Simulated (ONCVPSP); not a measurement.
# aluminium: excitation energies, all-electron against ONCV

ONCVPSP 4.0.1 input, shortened (lines: element, Z, core and valence counts, functional; n l f; lmax; l rc ep ncon nbas qcut; lloc lpopt rc5 dvloc0; l nproj debl; icmod fcfact rcfact), LDA (Perdew-Zunger), scalar-relativistic:

```
  Al 13.00    3    1        3      upf
    1    0    2.00
    2    0    2.00
    2    1    6.00
    3    0    1.00
    2
    0    1.70    0.00    3    7    3.30
    1    1.60    0.47    4    8    4.20
    2    1.85    0.42    4    7    4.40
    4    3    1.40    2.00
    0    2    0.90
    1    3    1.00
    2    2    2.60
    3    3.00    1.65
```

In the p channel the program set the typed energies aside and used 0.050, 1.050, 2.050 Ha.

Energies are relative to the spin-unpolarised reference configuration 3s1; without spin polarisation the order of configurations can differ from experiment.

```json
{"valence configuration": "3s2 3p1", "charge": "0", "ΔE all-electron (eV)": "-25.224", "error AE − PS (meV)": "-73"}
{"valence configuration": "3s2", "charge": "+1", "ΔE all-electron (eV)": "-19.377", "error AE − PS (meV)": "-35"}
{"valence configuration": "3s2 3p0.5", "charge": "+0.5", "ΔE all-electron (eV)": "-23.099", "error AE − PS (meV)": "-56"}
{"valence configuration": "3s1 3p2", "charge": "0", "ΔE all-electron (eV)": "-20.069", "error AE − PS (meV)": "-60"}
```

Levels in the configuration 3s1 3p2:

```
level  all-electron (eV)  pseudo (eV)
   3s             -8.669       -8.633
   3p             -3.411       -3.386
```

Note: ghosts flagged at negative energy: p at -76.7 eV (a further GHOST(-) flag falls on a real empty level of the atom); GHOST(+) flags only above 600 eV. A true bound ghost makes a file unfit for plane-wave use.

Run time: the ONCVPSP run behind this took 2.4 s of wall time on one thread (processor not recorded).
